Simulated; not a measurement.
Problem. The mean radii <r> (bohr) of the occupied orbitals of an atom or ion are listed with their occupations. Calculated with a radial shooting solver on a logarithmic mesh with Libxc functionals: Dirac Kohn-Sham, PBE, spin-unpolarised, spherical densities, finite nucleus; Fermi nuclear charge, rms radius of each element as measured or else 0.836 A^(1/3) + 0.57 fm.

orbital  occ.      <r>
1s1/2       2  0.01017
2s1/2       2  0.04172
2p1/2       2  0.03253
2p3/2       4  0.04556
3s1/2       2   0.1103
3p1/2       2   0.1021
3p3/2       4   0.1253
3d3/2       4   0.1069
3d5/2       6   0.1132
4s1/2       2   0.2368
4p1/2       2   0.2323
4p3/2       4   0.2749
4d3/2       4   0.2665
4d5/2       6   0.2780
4f5/2       6   0.2575
4f7/2       8   0.2629
5s1/2       2   0.4703
5p1/2       2   0.4786
5p3/2       4   0.5630
5d3/2       4   0.5973
5d5/2       6   0.6226
6s1/2       2   0.9466
6p1/2       2   0.9997
5f5/2       6   0.7224
5f7/2       8   0.7374
6p3/2       2    1.168

Name the element and its charge.

Solution. Z = 110, darmstadtium, charge +12: Ds12+ in [Hg] 5f14 6p(1/2: 2, 3/2: 2). The 1s radius gives Z: for a bare nucleus <r> = (2 gamma + 1)/(2Z) with gamma = sqrt(1 - (Z/c)^2), 0.009967 bohr for Z = 110, and screening makes it slightly larger (0.01017 here). The occupations add up to 98, and the charge is Z minus that.

The calculation behind this took 0.15 s (wall time) on one thread (processor not recorded).
